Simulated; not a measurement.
Values are calculated unless marked as measured or tabulated.
Excited configurations of Np XIII: one electron is placed in a higher orbital outside [Hg]. The ground configuration is [Hg] 6p1. Code: a radial shooting solver on a logarithmic mesh with Libxc functionals. Model: scalar-relativistic Kohn-Sham, r2SCAN, spin-unpolarised, spherical densities, finite nucleus; meta-GGA in the generalised Kohn-Sham scheme; Fermi nuclear charge, rms radius 5.7436 fm. Excitation = E - E(ground); binding = E(ion) - E, where the ion is the core of charge +13; n* = 13/sqrt(2 binding) in atomic units. These energies are relativistic, and a one-electron ion of charge +13 with no core already has n* below n in this formula (scalar-relativistic equation, point nucleus: 5f 4.999, 6d 5.999, 7s 6.996, 7p 6.997, 7f 6.999). The quantum defect is therefore taken as that value minus n*, so that it holds no relativistic shift of the bare ion.

5f: excitation (eV) 2.578; binding (eV) 181.20; n* 3.562; quantum defect 1.437; eigenvalue (eV) -170.69; <r> (bohr) 1.050
6d: excitation (eV) 40.558; binding (eV) 143.22; n* 4.007; quantum defect 1.992; eigenvalue (eV) -137.21; <r> (bohr) 1.690
7s: excitation (eV) 59.467; binding (eV) 124.31; n* 4.301; quantum defect 2.695; eigenvalue (eV) -120.32; <r> (bohr) 2.182
7p: excitation (eV) 75.103; binding (eV) 108.67; n* 4.600; quantum defect 2.398; eigenvalue (eV) -104.94; <r> (bohr) 2.420
7f: excitation (eV) 113.57; binding (eV) 70.203; n* 5.723; quantum defect 1.276; eigenvalue (eV) -67.440; <r> (bohr) 3.349

The Delta-SCF ionisation energy is 183.77 eV (NIST Atomic Spectra Database: 196 eV, theoretical). Self-interaction in the functional shifts the binding energies and quantum defects, so they are the method's values and not measured ones. Spin polarisation and multiplet splitting are left out, so open shells lie too high by an amount that depends on their filling. Spin-orbit splitting is averaged out at the scalar-relativistic level.

Beside tabulated values, note that spin-unpolarised runs miss the spin-polarisation part of the exchange energy of open shells, and scalar-relativistic runs lack spin-orbit coupling.

Time and hardware: 7 timed runs behind this needed 0.12 to 0.14 s of wall time each (median 0.13 s), on one thread (processor not recorded).
